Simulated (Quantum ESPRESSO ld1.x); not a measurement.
Values are calculated unless marked as measured or tabulated.
Q: The mean radii <r> (bohr) of the occupied orbitals of an atom or ion are listed with their occupations. Code: ld1.x of Quantum ESPRESSO 7.5. Model: scalar-relativistic Kohn-Sham, LDA (Slater exchange, Perdew-Zunger correlation), spin-polarised, spherical densities, point nucleus.

| orbital | occ. | <r> |
|---|---|---|
| 1s up | 1 | 0.01364 |
| 1s down | 1 | 0.01364 |
| 2s up | 1 | 0.05728 |
| 2s down | 1 | 0.05728 |
| 2p up | 3 | 0.05339 |
| 2p down | 3 | 0.05339 |
| 3s up | 1 | 0.1476 |
| 3s down | 1 | 0.1476 |
| 3p up | 3 | 0.1518 |
| 3p down | 3 | 0.1518 |
| 3d up | 5 | 0.1380 |
| 3d down | 5 | 0.1380 |
| 4s up | 1 | 0.3175 |
| 4s down | 1 | 0.3174 |
| 4p up | 3 | 0.3406 |
| 4p down | 3 | 0.3404 |
| 4d up | 5 | 0.3504 |
| 4d down | 5 | 0.3501 |
| 4f up | 7 | 0.3397 |
| 4f down | 7 | 0.3393 |
| 5s up | 1 | 0.6081 |

Name the element and its charge. Open shells, if any, are filled with parallel spins first.

A: Z = 92, uranium, charge +31: U31+ in [Kr] 4d10 4f14 5s1. The 1s radius gives Z: for a bare nucleus <r> = (2 gamma + 1)/(2Z) with gamma = sqrt(1 - (Z/c)^2), 0.01349 bohr for Z = 92, and screening makes it slightly larger (0.01364 here). The occupations add up to 61, and the charge is Z minus that.

Timing: the calculation behind this took 0.8 s (wall time) on one thread (processor not recorded).
